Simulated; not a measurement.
One change: `OC[BH][AlH2]` becomes `CCC[BH][AlH2]`.

PBE0-D4/def2-TZVP geometries, multiplicity 1. Each molecule was computed in one conformer, which needn't be the lowest.

```csv
property,`OC[BH][AlH2]`
HOMO energy (B3LYP/def2-TZVPP) / eV,-7.17
LUMO energy (ωB97M-V/def2-TZVPP) / eV,-0.02
HOMO–LUMO gap (PBE0/def2-TZVPP) / eV,5.55
LUMO energy (PBE/def2-TZVPP) / eV,-2.76
HOMO energy (ωB97M-V/def2-TZVPP) / eV,-9.48
LUMO energy (B3LYP/def2-TZVPP) / eV,-1.98
```

(1) Give the same properties after the change, and the shifts. (Estimate.)

## Answers

(1) Computed: 
```
                             property  `CCC[BH][AlH2]`  shift
  HOMO energy (B3LYP/def2-TZVPP) / eV            -6.82   0.35
LUMO energy (ωB97M-V/def2-TZVPP) / eV             0.17   0.19
 HOMO–LUMO gap (PBE0/def2-TZVPP) / eV             5.30  -0.25
    LUMO energy (PBE/def2-TZVPP) / eV            -2.66   0.10
HOMO energy (ωB97M-V/def2-TZVPP) / eV            -9.12   0.36
  LUMO energy (B3LYP/def2-TZVPP) / eV            -1.86   0.12
```

With PBE0 the HOMO rises by 0.36 eV and the LUMO rises by 0.10 eV, so the gap narrows by about 0.26 eV. PBE moves the HOMO by 0.32 eV and ωB97M-V by 0.36 eV. The zero-point energy changes by 136.7 kJ/mol with +15 modes.

B3LYP here is the variant with VWN-RPA as its local correlation; programs differ in this.

Positive LUMOs are unbound, so they and the gaps depend on the basis.

Wall times of runs on species here (10 to 15 atoms): PBE0-D4/def2-TZVPP single point (2 runs), 3.3 to 3.6 s each; B97M-V/def2-TZVPP single point (2 runs), 7.5 to 12 s each; PBE0-D4/def2-TZVP relaxation (2 runs), 51 s to 1.7 min each; PBE0-D4/def2-TZVP vibrational analysis (2 runs), 2.5 to 3.1 min each. They ran on 2 to 4 threads of Arm Neoverse V2 (where recorded). Some hosts were shared, so the times are rough. The program was a development build.
